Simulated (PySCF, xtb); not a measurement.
B(F)2(OMe) (CH₃BF₂O), SMILES COB(F)F. One conformer was computed; it need not be the lowest.

Harmonic wavenumbers (cm⁻¹) from GFN2-xTB in xtb 6.7.1 at its own minimum, in rising order: 89, 181, 196, 394, 491, 539, 792, 1071, 1128, 1140, 1279, 1383, 1449, 1455, 1462, 2985, 2988, 2992.

**Question.** What does B3LYP-D3(BJ)/def2-SVP (PySCF) give at its own minimum? (Estimate from the structure and the level; the computed values follow.)

**Answer.** 53, 153, 237, 452, 531, 680, 820, 1122, 1187, 1200, 1423, 1454, 1476, 1480, 1561, 3033, 3123, 3130. Paired by order, the mean absolute difference is 68 cm⁻¹ and the zero-point energies are 31.5 and 33.0 kcal/mol.
